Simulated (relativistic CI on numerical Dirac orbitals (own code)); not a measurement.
**Db¹⁴⁺: computed level list**

Calculated at this level of theory: Dirac-Coulomb-Breit CI, separate exchange-only KLI orbitals for each configuration, QED by a radiative potential, unscaled Slater integrals (own radial code, finite nucleus).

Configuration list (outside the closed core [Xe] 4f14 5d10): 5f⁵6s²6p⁶, 5f⁷6s²6p⁴, 5f⁶6s6p⁶, 5f⁷6s6p⁵, 5f⁴6s²6p⁶7s, 5f³6s²6p⁶7s², 5f⁴6s²6p⁶8s. Levels of other configurations are missing.

```csv
No.,Configuration,Term,J,E (eV),%,Landé g,Lifetime (s),jj configuration (%)
1,5f⁷6s²6p⁴,¹⁰P°,11/2,0.0000,44,1.668,,5f5/2^5 5f7/2^2 6p3/2^2 (35)
2,5f⁷6s²6p⁴,⁸P°,9/2,1.0336,29,1.636,2.96e-01,5f5/2^5 5f7/2^2 6p3/2^2 (36)
3,5f⁷6s²6p⁴,⁶P°,7/2,3.2054,21,1.643,1.56e-02,5f7/2 6p3/2^2 (38)
4,5f⁷6s²6p⁴,⁶P°,3/2,3.4976,27,1.690,,5f7/2 6p3/2^2 (64)
5,5f⁷6s²6p⁴,⁶F°,11/2,4.1968,15,1.354,1.59e-03,5f7/2 6p3/2^2 (62)
6,5f⁷6s²6p⁴,⁶P°,5/2,4.2150,20,1.603,3.55e-01,5f7/2 6p3/2^2 (55)
7,5f⁷6s²6p⁴,⁶P°,7/2,4.6903,13,1.429,5.90e-03,5f7/2 6p3/2^2 (52)
8,5f⁷6s²6p⁴,⁴F°,9/2,4.7204,10,1.277,1.26e-03,5f7/2 6p3/2^2 (53)
9,5f⁷6s²6p⁴,⁶G°,3/2,5.5019,26,0.776,3.98e-03,5f5/2^5 5f7/2^2 6p3/2^2 (64)
10,5f⁷6s²6p⁴,⁸S°,7/2,5.6303,22,1.627,2.29e-03,5f5/2^5 5f7/2^2 6p3/2^2 (43)
11,5f⁷6s²6p⁴,⁶G°,5/2,5.6492,17,1.150,4.23e-03,5f5/2^5 5f7/2^2 6p3/2^2 (55)
12,5f⁷6s²6p⁴,⁸D°,9/2,6.0627,23,1.472,6.73e-04,5f5/2^5 5f7/2^2 6p3/2^2 (62)
13,5f⁷6s²6p⁴,⁸P°,7/2,6.3499,15,1.425,3.00e-03,5f5/2^5 5f7/2^2 6p3/2^2 (70)
14,5f⁷6s²6p⁴,⁶G°,13/2,6.3702,18,1.276,4.26e-03,5f5/2^5 5f7/2^2 6p3/2^2 (83)
15,5f⁷6s²6p⁴,⁶I°,11/2,6.6126,12,1.204,2.19e-03,5f5/2^5 5f7/2^2 6p3/2^2 (74)
16,5f⁷6s²6p⁴,⁸K°,21/2,6.6991,37,1.238,,5f5/2^5 5f7/2^2 6p3/2^2 (58)
17,5f⁷6s²6p⁴,⁸H°,9/2,6.8001,16,1.213,2.60e-03,5f5/2^5 5f7/2^2 6p3/2^2 (68)
18,5f⁷6s²6p⁴,⁸H°,7/2,7.2349,16,1.268,2.64e-03,5f5/2^5 5f7/2^2 6p3/2^2 (53)
19,5f⁷6s²6p⁴,⁶D°,5/2,7.2686,15,1.531,1.59e-03,5f5/2^5 5f7/2^2 6p3/2^2 (76)
20,5f⁷6s²6p⁴,⁶I°,15/2,7.3056,16,1.206,6.96e-02,5f5/2^5 5f7/2^2 6p3/2^2 (61)
21,5f⁷6s²6p⁴,⁶F°,11/2,7.3783,9,1.217,1.97e-03,5f5/2^5 5f7/2^2 6p3/2^2 (68)
22,5f⁷6s²6p⁴,⁶F°,7/2,7.4229,13,1.293,1.57e-03,5f5/2^5 5f7/2^2 6p3/2^2 (63)
23,5f⁷6s²6p⁴,⁸H°,5/2,7.5148,18,1.191,2.26e-03,5f5/2^5 5f7/2^2 6p3/2^2 (41)
24,5f⁷6s²6p⁴,⁸K°,19/2,7.5743,27,1.236,1.02e-01,5f5/2^5 5f7/2^2 6p3/2^2 (46)
25,5f⁷6s²6p⁴,⁸K°,17/2,7.5987,22,1.219,1.65e+00,5f5/2^5 5f7/2^2 6p3/2^2 (49)
26,5f⁷6s²6p⁴,⁴D°,1/2,7.6276,27,1.124,1.21e-03,5f5/2^5 5f7/2^2 6p3/2^2 (92)
27,5f⁷6s²6p⁴,⁶F°,9/2,7.6612,11,1.176,1.25e-03,5f5/2^5 5f7/2^2 6p3/2^2 (63)
28,5f⁷6s²6p⁴,⁸I°,13/2,7.7135,13,1.244,1.14e-02,5f5/2^4 5f7/2^3 6p3/2^2 (45)
29,5f⁷6s²6p⁴,⁸H°,11/2,7.7709,14,1.255,2.40e-03,5f5/2^5 5f7/2^2 6p3/2^2 (47)
30,5f⁷6s²6p⁴,⁶I°,17/2,7.8358,28,1.200,1.88e+01,5f5/2^5 5f7/2^2 6p3/2^2 (70)
31,5f⁷6s²6p⁴,⁶H°,15/2,7.9360,16,1.222,3.02e-01,5f5/2^5 5f7/2^2 6p3/2^2 (52)
32,5f⁷6s²6p⁴,⁶I°,13/2,8.0013,15,1.195,2.58e-02,5f5/2^5 5f7/2^2 6p3/2^2 (52)
33,5f⁷6s²6p⁴,⁴H°,7/2,8.0232,13,1.179,2.00e-03,5f5/2^5 5f7/2^2 6p3/2^2 (49)
34,5f⁷6s²6p⁴,⁴D°,3/2,8.0414,14,1.296,1.32e-03,5f5/2^5 5f7/2^2 6p3/2^2 (72)
35,5f⁷6s²6p⁴,⁶G°,9/2,8.1278,14,1.261,3.49e-03,5f5/2^5 5f7/2^2 6p3/2^2 (54)
36,5f⁷6s²6p⁴,⁴D°,3/2,8.2235,12,1.244,1.33e-03,5f5/2^4 5f7/2^3 6p3/2^2 (44)
37,5f⁷6s²6p⁴,⁶F°,11/2,8.3547,19,1.317,9.98e-04,5f5/2^5 5f7/2^2 6p3/2^2 (60)
38,5f⁷6s²6p⁴,⁶K°,19/2,8.3549,27,1.177,5.77e-02,5f5/2^5 5f7/2^2 6p3/2^2 (68)
39,5f⁷6s²6p⁴,⁶H°,5/2,8.4470,20,1.012,1.10e-03,5f5/2^5 5f7/2^2 6p3/2^2 (68)
40,5f⁷6s²6p⁴,⁴H°,7/2,8.4810,14,1.164,1.35e-03,5f5/2^5 5f7/2^2 6p3/2^2 (44)
41,5f⁷6s²6p⁴,⁶D°,5/2,8.6959,17,1.335,3.89e-03,5f5/2^5 5f7/2^2 6p3/2^2 (56)
42,5f⁷6s²6p⁴,⁶H°,15/2,8.8270,18,1.250,2.77e-02,5f5/2^5 5f7/2^2 6p3/2^2 (52)
43,5f⁷6s²6p⁴,⁶D°,9/2,8.9635,9,1.223,8.00e-04,5f5/2^5 5f7/2^2 6p3/2^2 (47)
44,5f⁷6s²6p⁴,⁶G°,13/2,9.0094,20,1.249,1.46e-02,5f5/2^5 5f7/2^2 6p3/2^2 (69)
45,5f⁷6s²6p⁴,⁶G°,11/2,9.0318,13,1.181,3.92e-03,5f5/2^4 5f7/2^3 6p3/2^2 (47)
46,5f⁷6s²6p⁴,⁶D°,1/2,9.1439,26,1.513,8.90e-03,5f5/2^5 5f7/2^2 6p3/2^2 (52)
47,5f⁷6s²6p⁴,⁶D°,3/2,9.2374,18,1.493,2.86e-03,5f5/2^5 5f7/2^2 6p3/2^2 (47)
48,5f⁷6s²6p⁴,⁴I°,15/2,9.2612,18,1.179,3.12e-02,5f5/2^5 5f7/2^2 6p3/2^2 (72)
49,5f⁷6s²6p⁴,⁴H°,13/2,9.2766,15,1.093,1.21e-02,5f5/2^5 5f7/2^2 6p3/2^2 (71)
50,5f⁷6s²6p⁴,⁶F°,7/2,9.2981,10,1.336,1.04e-03,5f5/2^5 5f7/2^2 6p3/2^2 (49)
51,5f⁷6s²6p⁴,⁶F°,9/2,9.3251,14,1.278,2.60e-03,5f5/2^5 5f7/2^2 6p3/2^2 (49)
52,5f⁷6s²6p⁴,⁶G°,11/2,9.3311,17,1.263,6.38e-03,5f5/2^5 5f7/2^2 6p3/2^2 (61)
53,5f⁷6s²6p⁴,⁶G°,9/2,9.4364,10,1.170,1.06e-03,5f5/2^5 5f7/2^2 6p3/2^2 (61)
54,5f⁷6s²6p⁴,⁶G°,13/2,9.4484,18,1.232,4.58e-03,5f5/2^5 5f7/2^2 6p3/2^2 (46)
55,5f⁷6s²6p⁴,⁶P°,5/2,9.5124,19,1.704,1.36e-03,5f5/2^4 5f7/2^3 6p3/2^2 (49)
56,5f⁷6s²6p⁴,⁶F°,5/2,9.6143,11,1.427,1.09e-03,5f5/2^4 5f7/2^3 6p3/2^2 (52)
57,5f⁷6s²6p⁴,⁶D°,3/2,9.6812,16,1.465,2.28e-03,5f5/2^5 5f7/2^2 6p3/2^2 (50)
58,5f⁷6s²6p⁴,⁴F°,7/2,9.7138,14,1.227,1.41e-03,5f5/2^5 5f7/2^2 6p3/2^2 (58)
59,5f⁷6s²6p⁴,⁴G°,11/2,9.7376,14,1.118,1.13e-02,5f5/2^5 5f7/2^2 6p3/2^2 (72)
60,5f⁷6s²6p⁴,⁶I°,17/2,9.7599,22,1.226,3.35e-02,5f5/2^5 5f7/2^2 6p3/2^2 (54)
61,5f⁷6s²6p⁴,⁶D°,7/2,9.7821,18,1.466,1.83e-03,5f5/2^4 5f7/2^3 6p3/2^2 (49)
62,5f⁷6s²6p⁴,⁴K°,17/2,9.8295,22,1.174,5.36e-02,5f5/2^5 5f7/2^2 6p3/2^2 (74)
63,5f⁷6s²6p⁴,⁴I°,13/2,10.0383,15,1.073,1.09e-02,5f5/2^5 5f7/2^2 6p3/2^2 (73)
64,5f⁷6s²6p⁴,⁴I°,15/2,10.0587,17,1.151,9.54e-03,5f5/2^5 5f7/2^2 6p3/2^2 (60)
65,5f⁷6s²6p⁴,⁴H°,9/2,10.0967,11,1.123,3.30e-03,5f5/2^5 5f7/2^2 6p3/2^2 (53)
66,5f⁷6s²6p⁴,⁴H°,9/2,10.2621,10,1.234,6.88e-04,5f5/2^4 5f7/2^3 6p3/2^2 (41)
67,5f⁷6s²6p⁴,⁴H°,13/2,10.3090,16,1.224,1.34e-02,5f5/2^5 5f7/2^2 6p3/2^2 (67)
68,5f⁷6s²6p⁴,⁶G°,11/2,10.3095,13,1.175,2.26e-03,5f5/2^4 5f7/2^3 6p3/2^2 (44)
69,5f⁷6s²6p⁴,⁸K°,21/2,10.3256,17,1.111,1.98e-03,5f5/2^4 5f7/2^3 6p3/2^2 (50)
70,5f⁷6s²6p⁴,⁴D°,5/2,10.3398,16,1.244,1.35e-03,5f5/2^5 5f7/2^2 6p3/2^2 (50)
```

Energies count from the lowest computed level; ° marks odd parity; lifetimes are radiative, by E1, M1, E2, M2 decay to levels of this space only; some are left blank where a channel outside the calculation adds to the decay or the decay crosses a small, uncertain gap. Filled j subshells are mostly left out of the jj labels.

The mean weight of the leading LS term, summed over parents, in these 70 levels is 18 %, and that of the leading jj configuration (from the same eigenvectors) 57 %, so jj coupling describes them better and the LS labels are nominal.

At this charge energies of transitions that change n are usually good to better than 1 %, and those within a shell (Δn = 0) to a few per cent. Terms inside the open d or f shell come out 10 to 20 % too wide with unscaled integrals. Levels and lines within the n = 5 or 6 shells can be off by up to 10 % or somewhat more, and those that change n by about 2 %, since core polarisation is missing. The computed lowest level isn't the tabulated ground level, which NIST ASD gives as 5f5 6H°5/2.

LS names give the leading component of a level, which can be under half, so a name can repeat, a term be missing and a line seem to break the LS rules.

Time and hardware: the calculation behind this took 34 s of wall time on one thread (processor not recorded).
